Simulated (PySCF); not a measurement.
Species: C3H6OSi.
Cartesian coordinates in Å at the GFN2-xTB level; atoms count from 1:
```
atom  x, y, z in Å
C1     1.655    0.135   -0.190
C2     0.192   -0.084   -0.053
C3    -0.560   -1.164   -0.267
O4    -1.877   -0.811    0.017
Si5   -1.432    0.773    0.421
H6     1.858    0.925   -0.913
H7     2.087    0.439    0.763
H8     2.146   -0.779   -0.522
H9    -0.373   -2.175   -0.589
H10   -2.007    1.717   -0.522
H11   -1.683    1.026    1.829
```

NICS is the negative of the GIAO shielding at a point without a nucleus: at the ring centre (0) and 1 Å above and below it (1); zz is the component along the ring normal. Level: GIAO PBE0/pcSseg-1 (PySCF, non-relativistic, gas phase) on the GFN2-xTB geometry, one conformer.

Ring bond lengths (Å), with Mayer bond orders in brackets: C2–C3 1.334 (1.77), C3–O4 1.393 (0.96), O4–Si5 1.694 (0.91), Si5–C2 1.897 (0.93).

**Question.** What do the NICS probes read (ppm)?

**Answer.** 
```csv
ring,type,NICS(0),"NICS(1), two faces","NICS(1)zz, two faces",rms pucker (Å),"centre to ring atoms, mean (Å)"
C2–C3–O4–Si5,"4-membered ring with O and Si; formal bonds 1 double, 3 single",-1.5,-0.4 / -0.4,4.1 / 4.1,0.00,1.11
```

**Question.** What can be read from them?

**Answer.** 
- C2–C3–O4–Si5: mean NICS(1)zz 4.1 ppm, deshielded. Si5 has four or more neighbours; no verdict on aromaticity is drawn.

**Question.** List the ring angles and the Hirshfeld charges of the ring atoms.

**Answer.** 
- C2–C3–O4–Si5: C2 85.6° (-0.128 e), C3 107.2° (+0.024 e), O4 92.1° (-0.257 e), Si5 75.1° (+0.421 e); sum 360.0° against 360° for a flat convex ring.

**Question.** What are the shieldings of the ring atoms and their hydrogens in the same run (means over atoms taken as equivalent)?

**Answer.** 
```tsv
atoms	environment	σ isotropic (ppm)
C2	fully substituted alkene carbon	61.6
C3	vinylic carbon bearing oxygen	18.2
O4	silyl ether oxygen	235.4
Si5	oxygen-bound silicon	334.4
H9	vinylic hydrogen	24.38
H10 (×2)	Si–H hydrogen	26.01
```

The PBE0/pcSseg-1 NMR shielding run behind this (11 atoms in its input) needed 14 s of wall time on one thread of Arm Neoverse V1, with a peak memory of 0.54 GiB. The host was shared with other jobs.
